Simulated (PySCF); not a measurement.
PySCF input file for CH5FO2Si2, SMILES O=CO[Si@@H](F)[SiH3], B3LYP/def2-TZVP. The structure is a stationary point at B3LYP-D3(BJ)/def2-SVP. The structure was generated by enumeration; whether it is a known compound was not checked. One conformer was computed; it need not be the lowest.

```python
import numpy as np
from pyscf import gto, scf, dft, lo
from pyscf.data import radii
from pyscf.prop.polarizability import rks as pol

mol = gto.M(
    atom='''
    O     1.30529550    1.07043048    1.21203938
    C     1.78642085    0.96852858    0.11503288
    O     1.20561789    0.36061634   -0.92678198
    Si   -0.29418559   -0.46759859   -0.83347348
    F     0.07494985   -2.02355905   -0.53466004
    Si   -1.67071119    0.35351816    0.87604661
    H     2.77730675    1.37950660   -0.16961407
    H    -0.80369041   -0.38397209   -2.22210898
    H    -3.07010447   -0.08286532    0.58049328
    H    -1.62586037    1.84158340    0.86865827
    H    -1.24947771   -0.20464128    2.18623179
    ''',
    basis='def2-TZVP',
    charge=0,
    spin=0,
    max_memory=1600,
    verbose=4,
)
mf = dft.RKS(mol, xc='b3lyp').density_fit(auxbasis='def2-universal-jkfit')
mf.grids.level = 3
mf.conv_tol = 1e-10
mf.max_cycle = 100
mf.kernel()
mf.analyze()

# [left out here: the lines that compute and print the populations, bond orders and multipoles]
```

Log of the run:

```
PySCF version 2.14.0

[INPUT] verbose = 4
[INPUT] num. atoms = 11
[INPUT] num. electrons = 64
[INPUT] charge = 0
[INPUT] spin (= nelec alpha-beta = 2S) = 0
[INPUT] symmetry False subgroup None
[INPUT] Mole.unit = angstrom
[INPUT] Symbol           X                Y                Z      unit          X                Y                Z       unit  Magmom
[INPUT]  1 O      1.305295500000   1.070430480000   1.212039380000 AA    2.466651006627   2.022820442587   2.290422480388 Bohr   0.0
[INPUT]  2 C      1.786420850000   0.968528580000   0.115032880000 AA    3.375846149713   1.830253760014   0.217380638520 Bohr   0.0
[INPUT]  3 O      1.205617890000   0.360616340000  -0.926781980000 AA    2.278287622976   0.681466118643  -1.751364119382 Bohr   0.0
[INPUT]  4 Si    -0.294185590000  -0.467598590000  -0.833473480000 AA   -0.555930194894  -0.883633271333  -1.575036609288 Bohr   0.0
[INPUT]  5 F      0.074949850000  -2.023559050000  -0.534660040000 AA    0.141634689577  -3.823972401385  -1.010361045349 Bohr   0.0
[INPUT]  6 Si    -1.670711190000   0.353518160000   0.876046610000 AA   -3.157186582346   0.668052502460   1.655488165254 Bohr   0.0
[INPUT]  7 H      2.777306750000   1.379506600000  -0.169614070000 AA    5.248349121406   2.606889661030  -0.320524139173 Bohr   0.0
[INPUT]  8 H     -0.803690410000  -0.383972090000  -2.222108980000 AA   -1.518754763839  -0.725602089577  -4.199177391137 Bohr   0.0
[INPUT]  9 H     -3.070104470000  -0.082865320000   0.580493280000 AA   -5.801656622103  -0.156592760024   1.096973316350 Bohr   0.0
[INPUT] 10 H     -1.625860370000   1.841583400000   0.868658270000 AA   -3.072430816084   3.480088261545   1.641526226138 Bohr   0.0
[INPUT] 11 H     -1.249477710000  -0.204641280000   2.186231790000 AA   -2.361170670649  -0.386715972980   4.131379327918 Bohr   0.0

nuclear repulsion = 373.728771432225
number of shells = 90
number of NR pGTOs = 350
number of NR cGTOs = 228
basis = def2-TZVP
ecp = {}


[...]
MO #203 energy= 6.51298980903717   occ= 0
MO #204 energy= 6.68151487316796   occ= 0
MO #205 energy= 6.70796619334747   occ= 0
MO #206 energy= 6.77118742438696   occ= 0
MO #207 energy= 6.8393907887735    occ= 0
MO #208 energy= 6.85791389463772   occ= 0
MO #209 energy= 6.85901435911729   occ= 0
MO #210 energy= 6.87175699116502   occ= 0
MO #211 energy= 6.89407336328075   occ= 0
MO #212 energy= 6.91365684626523   occ= 0
MO #213 energy= 6.93605096155925   occ= 0
MO #214 energy= 6.99883996913133   occ= 0
MO #215 energy= 7.07578518755096   occ= 0
MO #216 energy= 7.09771983008869   occ= 0
MO #217 energy= 7.22020955393269   occ= 0
MO #218 energy= 8.30013044617586   occ= 0
MO #219 energy= 8.31361167128994   occ= 0
MO #220 energy= 8.54795140307451   occ= 0
MO #221 energy= 8.56380171250366   occ= 0
MO #222 energy= 8.71896302718223   occ= 0
MO #223 energy= 10.6051890707879   occ= 0
MO #224 energy= 11.1382924637066   occ= 0
MO #225 energy= 22.871821336754    occ= 0
MO #226 energy= 43.6271231325219   occ= 0
MO #227 energy= 43.7276764512337   occ= 0
MO #228 energy= 56.881532041505    occ= 0
 ** Mulliken pop on meta-lowdin orthogonal AOs  **
 ** Mulliken pop  **
pop of  0 O 1s            1.99994
pop of  0 O 2s            1.67946
pop of  0 O 3s            0.00972
pop of  0 O 4s            0.00079
pop of  0 O 5s            0.00007
pop of  0 O 2px           1.67723
pop of  0 O 2py           1.51360
pop of  0 O 2pz           1.52054
pop of  0 O 3px           0.00563
pop of  0 O 3py           0.00244
pop of  0 O 3pz           0.00231
pop of  0 O 4px           0.00019
pop of  0 O 4py           0.00016
pop of  0 O 4pz           0.00018
pop of  0 O 3dxy          0.00052
pop of  0 O 3dyz          0.00291
pop of  0 O 3dz^2         0.00684
pop of  0 O 3dxz          0.00512
pop of  0 O 3dx2-y2       0.00043
pop of  0 O 4dxy          0.00003
pop of  0 O 4dyz          0.00010
pop of  0 O 4dz^2         0.00043
pop of  0 O 4dxz          0.00030
pop of  0 O 4dx2-y2       0.00005
pop of  0 O 4f-3          0.00001
pop of  0 O 4f-2          0.00009
pop of  0 O 4f-1          0.00012
pop of  0 O 4f+0          0.00035
pop of  0 O 4f+1          0.00059
pop of  0 O 4f+2          0.00010
pop of  0 O 4f+3          0.00001
pop of  1 C 1s            1.99990
pop of  1 C 2s            0.91048
pop of  1 C 3s            0.00956
pop of  1 C 4s            0.00162
pop of  1 C 5s            0.00032
pop of  1 C 2px           0.97318
pop of  1 C 2py           0.80487
pop of  1 C 2pz           0.80134
pop of  1 C 3px           0.00661
pop of  1 C 3py           0.00417
pop of  1 C 3pz           0.02200
pop of  1 C 4px           0.00098
pop of  1 C 4py           0.00041
pop of  1 C 4pz           0.00124
pop of  1 C 3dxy          0.00230
pop of  1 C 3dyz          0.00494
pop of  1 C 3dz^2         0.00407
pop of  1 C 3dxz          0.00523
pop of  1 C 3dx2-y2       0.00230
pop of  1 C 4dxy          0.00014
pop of  1 C 4dyz          0.00022
pop of  1 C 4dz^2         0.00056
pop of  1 C 4dxz          0.00018
pop of  1 C 4dx2-y2       0.00012
pop of  1 C 4f-3          0.00058
pop of  1 C 4f-2          0.00045
pop of  1 C 4f-1          0.00061
pop of  1 C 4f+0          0.00089
pop of  1 C 4f+1          0.00099
pop of  1 C 4f+2          0.00038
pop of  1 C 4f+3          0.00023
pop of  2 O 1s            1.99994
pop of  2 O 2s            1.61939
pop of  2 O 3s            0.00376
pop of  2 O 4s            0.00119
pop of  2 O 5s            0.00013
pop of  2 O 2px           1.61259
pop of  2 O 2py           1.64104
pop of  2 O 2pz           1.64632
pop of  2 O 3px           0.00454
pop of  2 O 3py           0.00351
pop of  2 O 3pz           0.00428
pop of  2 O 4px           0.00111
pop of  2 O 4py           0.00070
pop of  2 O 4pz           0.00049
pop of  2 O 3dxy          0.00166
pop of  2 O 3dyz          0.00240
pop of  2 O 3dz^2         0.00274
pop of  2 O 3dxz          0.00225
pop of  2 O 3dx2-y2       0.00112
pop of  2 O 4dxy          0.00033
pop of  2 O 4dyz          0.00015
pop of  2 O 4dz^2         0.00026
pop of  2 O 4dxz          0.00016
pop of  2 O 4dx2-y2       0.00029
pop of  2 O 4f-3          0.00026
pop of  2 O 4f-2          0.00027
pop of  2 O 4f-1          0.00018
pop of  2 O 4f+0          0.00004
pop of  2 O 4f+1          0.00024
pop of  2 O 4f+2          0.00009
pop of  2 O 4f+3          0.00019
pop of  3 Si 1s           1.99999
pop of  3 Si 2s           1.99965
pop of  3 Si 3s           1.00702
pop of  3 Si 4s           0.00657
pop of  3 Si 5s           0.00045
pop of  3 Si 2px          1.99986
pop of  3 Si 2py          1.99985
pop of  3 Si 2pz          1.99987
pop of  3 Si 3px          0.56874
pop of  3 Si 3py          0.40399
pop of  3 Si 3pz          0.85845
pop of  3 Si 4px          0.01190
pop of  3 Si 4py          0.01201
pop of  3 Si 4pz          0.01367
pop of  3 Si 5px          0.00135
pop of  3 Si 5py          0.00214
pop of  3 Si 5pz          0.00043
pop of  3 Si 6px          0.00011
pop of  3 Si 6py          0.00017
pop of  3 Si 6pz          0.00007
pop of  3 Si 3dxy         0.01324
pop of  3 Si 3dyz         0.01332
pop of  3 Si 3dz^2        0.00802
pop of  3 Si 3dxz         0.01302
pop of  3 Si 3dx2-y2      0.00979
pop of  3 Si 4dxy         0.00323
pop of  3 Si 4dyz         0.00166
pop of  3 Si 4dz^2        0.00379
pop of  3 Si 4dxz         0.00243
pop of  3 Si 4dx2-y2      0.00347
pop of  3 Si 4f-3         0.00089
pop of  3 Si 4f-2         0.00050
pop of  3 Si 4f-1         0.00052
pop of  3 Si 4f+0         0.00054
pop of  3 Si 4f+1         0.00134
pop of  3 Si 4f+2         0.00033
pop of  3 Si 4f+3         0.00103
pop of  4 F 1s            1.99996
pop of  4 F 2s            1.84743
pop of  4 F 3s            0.00178
pop of  4 F 4s            0.00051
pop of  4 F 5s            0.00005
pop of  4 F 2px           1.91179
pop of  4 F 2py           1.79233
pop of  4 F 2pz           1.92980
pop of  4 F 3px           0.00214
pop of  4 F 3py           0.00063
pop of  4 F 3pz           0.00359
pop of  4 F 4px           0.00019
pop of  4 F 4py           0.00106
pop of  4 F 4pz           0.00019
pop of  4 F 3dxy          0.00211
pop of  4 F 3dyz          0.00191
pop of  4 F 3dz^2         0.00111
pop of  4 F 3dxz          0.00018
pop of  4 F 3dx2-y2       0.00301
pop of  4 F 4dxy          0.00036
pop of  4 F 4dyz          0.00031
pop of  4 F 4dz^2         0.00020
pop of  4 F 4dxz          0.00003
pop of  4 F 4dx2-y2       0.00054
pop of  4 F 4f-3          0.00008
pop of  4 F 4f-2          0.00001
pop of  4 F 4f-1          0.00005
pop of  4 F 4f+0          0.00003
pop of  4 F 4f+1          0.00001
pop of  4 F 4f+2          0.00004
pop of  4 F 4f+3          0.00007
pop of  5 Si 1s           1.99999
pop of  5 Si 2s           1.99963
pop of  5 Si 3s           1.11943
pop of  5 Si 4s           0.00367
pop of  5 Si 5s           0.00025
pop of  5 Si 2px          1.99984
pop of  5 Si 2py          1.99984
pop of  5 Si 2pz          1.99984
pop of  5 Si 3px          0.84602
pop of  5 Si 3py          0.85462
pop of  5 Si 3pz          0.87395
pop of  5 Si 4px          0.00806
pop of  5 Si 4py          0.00919
pop of  5 Si 4pz          0.00897
pop of  5 Si 5px          0.00056
pop of  5 Si 5py          0.00042
pop of  5 Si 5pz          0.00042
pop of  5 Si 6px          0.00006
pop of  5 Si 6py          0.00006
pop of  5 Si 6pz          0.00005
pop of  5 Si 3dxy         0.00391
pop of  5 Si 3dyz         0.00516
pop of  5 Si 3dz^2        0.00550
pop of  5 Si 3dxz         0.00887
pop of  5 Si 3dx2-y2      0.00727
pop of  5 Si 4dxy         0.00070
pop of  5 Si 4dyz         0.00072
pop of  5 Si 4dz^2        0.00234
pop of  5 Si 4dxz         0.00066
pop of  5 Si 4dx2-y2      0.00255
pop of  5 Si 4f-3         0.00098
pop of  5 Si 4f-2         0.00017
pop of  5 Si 4f-1         0.00088
pop of  5 Si 4f+0         0.00033
pop of  5 Si 4f+1         0.00123
pop of  5 Si 4f+2         0.00036
pop of  5 Si 4f+3         0.00025
pop of  6 H 1s            0.88041
pop of  6 H 2s            0.00787
pop of  6 H 3s            0.00376
pop of  6 H 2px           0.00108
pop of  6 H 2py           0.00028
pop of  6 H 2pz           0.00048
pop of  7 H 1s            1.09894
pop of  7 H 2s            0.00432
pop of  7 H 3s            0.00082
pop of  7 H 2px           0.00060
pop of  7 H 2py           0.00021
pop of  7 H 2pz           0.00444
pop of  8 H 1s            1.08325
pop of  8 H 2s            0.00302
pop of  8 H 3s            0.00074
pop of  8 H 2px           0.00335
pop of  8 H 2py           0.00032
pop of  8 H 2pz           0.00013
pop of  9 H 1s            1.06344
pop of  9 H 2s            0.00321
pop of  9 H 3s            0.00051
pop of  9 H 2px           0.00005
pop of  9 H 2py           0.00375
pop of  9 H 2pz           0.00002
pop of  10 H 1s           1.05262
pop of  10 H 2s           0.00377
pop of  10 H 3s           0.00041
pop of  10 H 2px          0.00041
pop of  10 H 2py          0.00050
pop of  10 H 2pz          0.00293
 [note: PySCF takes these on meta-Lowdin orbitals]
 ** Mulliken atomic charges  **
charge of    0O =     -0.43024
charge of    1C =      0.43914
charge of    2O =     -0.55162
charge of    3Si =      1.03662
charge of    4F =     -0.50150
charge of    5Si =      0.23322
charge of    6H =      0.10613
charge of    7H =     -0.10932
charge of    8H =     -0.09081
charge of    9H =     -0.07098
charge of   10H =     -0.06063
Dipole moment(X, Y, Z, Debye): -0.14199,  1.01970, -1.35147
Mulliken charges [-0.3046  0.2557 -0.3241  0.6377 -0.3212  0.1059  0.1096 -0.0572 -0.049
 -0.0331 -0.0197] spin [0. 0. 0. 0. 0. 0. 0. 0. 0. 0. 0.]
lowdin charges [ 0.1095 -0.4466  0.1342  0.0888 -0.0116  0.1411  0.119  -0.0401 -0.0386
 -0.0295 -0.0262] spin [0. 0. 0. 0. 0. 0. 0. 0. 0. 0. 0.]
meta_lowdin charges [-0.4302  0.4391 -0.5516  1.0366 -0.5015  0.2332  0.1061 -0.1093 -0.0908
 -0.071  -0.0606] spin [0. 0. 0. 0. 0. 0. 0. 0. 0. 0. 0.]
IAO charges [-0.44    0.428  -0.5832  1.1416 -0.5361  0.3134  0.1345 -0.1459 -0.1218
 -0.1011 -0.0892] spin [0. 0. 0. 0. 0. 0. 0. 0. 0. 0. 0.]
bond order O1-C2: Mayer 1.994, Wiberg (Lowdin) 2.751
bond order O1-O3: Mayer 0.039, Wiberg (Lowdin) 0.188
bond order C2-O3: Mayer 1.157, Wiberg (Lowdin) 1.783
bond order C2-Si4: Mayer 0.035, Wiberg (Lowdin) 0.207
bond order O3-Si4: Mayer 0.961, Wiberg (Lowdin) 1.318
bond order Si4-F5: Mayer 1.076, Wiberg (Lowdin) 1.693
bond order Si4-Si6: Mayer 0.930, Wiberg (Lowdin) 1.102
bond order C2-H7: Mayer 0.942, Wiberg (Lowdin) 0.881
bond order Si4-H8: Mayer 0.922, Wiberg (Lowdin) 0.923
bond order Si6-H9: Mayer 0.935, Wiberg (Lowdin) 0.953
bond order Si6-H10: Mayer 0.937, Wiberg (Lowdin) 0.955
bond order Si6-H11: Mayer 0.943, Wiberg (Lowdin) 0.957
dipole / D [-0.142   1.0197 -1.3515] traceless quadrupole (Buckingham) / D A [[ 6.7755  2.3326 -1.6706]
 [ 2.3326 -3.3165 -3.6385]
 [-1.6706 -3.6385 -3.459 ]]
ESP charges [-0.4748  0.5687 -0.4377  0.6923 -0.2755  0.0163  0.0481 -0.1031 -0.0504
 -0.0047  0.0208]
Isotropic polarizability 69.9111189179
Polarizability anisotropy 14.0291684904
 [note: PySCF takes this from the diagonal elements only, so it depends on the axes; with the off-diagonal elements (xy 4.26, xz -4.98, yz 5.93 bohr^3) the rotation-invariant anisotropy is larger]
```

The calculation finished and met its thresholds.
